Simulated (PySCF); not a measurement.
A series of related molecules.

All values: CAM-B3LYP/def2-SVPD (PySCF) at GFN2-xTB geometries, gas phase, one conformer each. Core orbitals are frozen in the response; Δα² is half the sum of the squared differences of the principal polarisabilities.

Question: Rank by HOMO energy, lowest first.
A. `C=C[C@H]1C[Si@@H](O)C1`
B. `C=C[C@@H]1C[Si@@H](O)[SiH2]1`
C. `CC[C@H]1C[Si@H](O)C1`

Answer: C (-8.88 eV), A (-8.60 eV), B (-8.04 eV).

Question: Rank by dipole moment, highest first.
A. `[CH2:1]=[CH:2][C@H:3]1[CH2:4][Si@@H:5]([OH:6])[CH2:7]1` with C1–C2–C3–C4 124°, C4–Si5–O6–H 46°, C2–C3–C4–Si5 132°, C3–C4–Si5–O6 -126°, C4–Si5–C7–C3 9°, C2–C3–C7–Si5 -132°
B. `[CH2:1]=[CH:2][C@@H:3]1[CH2:4][Si@@H:5]([OH:6])[SiH2:7]1` with C1–C2–C3–C4 -138°, C4–Si5–O6–H 47°
C. `[CH2:1]=[CH:2][C@:3]1([OH:4])[CH2:5][Si@@H:6]([OH:7])[CH2:8]1` with C1–C2–C3–O4 -7°, C2–C3–O4–H -55°, C5–Si6–O7–H 48°, C2–C3–C5–Si6 -139°, C3–C5–Si6–O7 -98°, C5–Si6–C8–C3 -15°, C2–C3–C8–Si6 139°
D. `[CH3:1][CH2:2][C@H:3]1[CH2:4][Si@H:5]([OH:6])[CH2:7]1` with C1–C2–C3–C4 178°, C4–Si5–O6–H -45°

Answer: C (1.77 D), D (1.49 D), B (1.23 D), A (1.06 D).

Question: Rank by mean static polarisability, highest first.
A. `C=C[C@]1(O)C[Si@@H](O)C1`
B. `C=C[C@@H]1C[Si@@H](O)[SiH2]1`
C. `CC[C@H]1C[Si@H](O)C1`

Answer: B (15.61 Å³), A (13.44 Å³), C (12.73 Å³).

All values together:

```tsv
SMILES	change	formula	μ (D)	HOMO (eV)	LUMO (eV)	α (Å³)	Δα (Å³)	electrons	α per electron (Å³)
C=C[C@H]1C[Si@@H](O)C1	parent	C5H10OSi	1.06	-8.60	0.81	12.90	5.82	62	0.208
C=C[C@]1(O)C[Si@@H](O)C1	H on C replaced by OH	C5H10O2Si	1.77	-8.71	0.98	13.44	5.66	70	0.192
C=C[C@@H]1C[Si@@H](O)[SiH2]1	C replaced by Si	C4H10OSi2	1.23	-8.04	0.22	15.61	5.83	70	0.223
CC[C@H]1C[Si@H](O)C1	H2 added to a C-C multiple bond	C5H12OSi	1.49	-8.88	0.90	12.73	3.54	64	0.199
```

Conformers: `[CH2:1]=[CH:2][C@H:3]1[CH2:4][Si@@H:5]([OH:6])[CH2:7]1` with C1–C2–C3–C4 124°, C4–Si5–O6–H 46°, C2–C3–C4–Si5 132°, C3–C4–Si5–O6 -126°, C4–Si5–C7–C3 9°, C2–C3–C7–Si5 -132°; `[CH2:1]=[CH:2][C@:3]1([OH:4])[CH2:5][Si@@H:6]([OH:7])[CH2:8]1` with C1–C2–C3–O4 -7°, C2–C3–O4–H -55°, C5–Si6–O7–H 48°, C2–C3–C5–Si6 -139°, C3–C5–Si6–O7 -98°, C5–Si6–C8–C3 -15°, C2–C3–C8–Si6 139°; `[CH2:1]=[CH:2][C@@H:3]1[CH2:4][Si@@H:5]([OH:6])[SiH2:7]1` with C1–C2–C3–C4 -138°, C4–Si5–O6–H 47°; `[CH3:1][CH2:2][C@H:3]1[CH2:4][Si@H:5]([OH:6])[CH2:7]1` with C1–C2–C3–C4 178°, C4–Si5–O6–H -45°.

Give the shifts from the parent, `C=C[C@H]1C[Si@@H](O)C1`.

| SMILES | change in μ (D) | change in HOMO (eV) | change in LUMO (eV) | change in mean α (Å³) |
| --- | --- | --- | --- | --- |
| C=C[C@]1(O)C[Si@@H](O)C1 | +0.71 | -0.11 | +0.17 | +0.54 |
| C=C[C@@H]1C[Si@@H](O)[SiH2]1 | +0.17 | +0.56 | -0.59 | +2.71 |
| CC[C@H]1C[Si@H](O)C1 | +0.43 | -0.28 | +0.09 | -0.17 |

Timing: 4 timed runs behind this (TDDFT CAM-B3LYP/def2-SVPD; inputs of 17 to 19 atoms) took 1.8 to 2.2 min of wall time each, on one thread of Arm Neoverse N1 or Intel Xeon at 2.5 GHz. The hosts were shared, so the times are rough.
